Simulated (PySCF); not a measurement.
Assigning NMR signals

Bonds (- single, = double, # triple, : aromatic): F1-C2 1.333 Å, C2:C3 1.383 Å, C3:C4 1.383 Å, C4-F5 1.333 Å, C4:C6 1.393 Å, C6-F7 1.333 Å, C6:C8 1.393 Å, C8-F9 1.331 Å, C8:C10 1.393 Å, C10-F11 1.333 Å, C10:C2 1.393 Å. C3 carries H12.

- shielding tensors at PBE0/pcSseg-1 (GIAO)
- structure optimised with GFN2-xTB
- run in PySCF
- fast rotation and ring inversion assumed for equivalent nuclei, no relativistic terms, gas phase, one computed conformer

References, each an isolated molecule treated in the same way: $^{13}$C (σref 186.93) against TMS.

Problem. Assign these signals to the numbered atoms. $^{13}$C{$^{1}$H} NMR (computed): δ 156.3 (C), 153.1 (C), 147.9 (C), 107.6 (CH).

Solution. 
| δ (ppm) | atoms | environment | reason |
| --- | --- | --- | --- |
| 156.3 | C2/C4 | aromatic carbon bearing fluorine | σ withdrawal by the attached heteroatom moves it downfield of the ring CH carbons |
| 153.1 | C8 | aromatic carbon bearing fluorine | – |
| 147.9 | C6/C10 | aromatic carbon bearing fluorine | – |
| 107.6 | C3 | aromatic CH | – |

Splittings by $^{19}$F in the carbon and heteronuclear signals aren't shown, as no couplings were computed. Shifts are as computed. Against solution values, carbons near 30 ppm lie about +3 ppm off and those near 130 ppm about +5 ppm. Of 1211 compounds with measured shifts, 218 miss one by over three times the rms of a fit or turn the order of signals round; such compounds aren't used in these exercises.

Run time: the PBE0/pcSseg-1 NMR shielding run behind this (12 atoms in its input) took 45 s of wall time on one thread (processor not recorded).
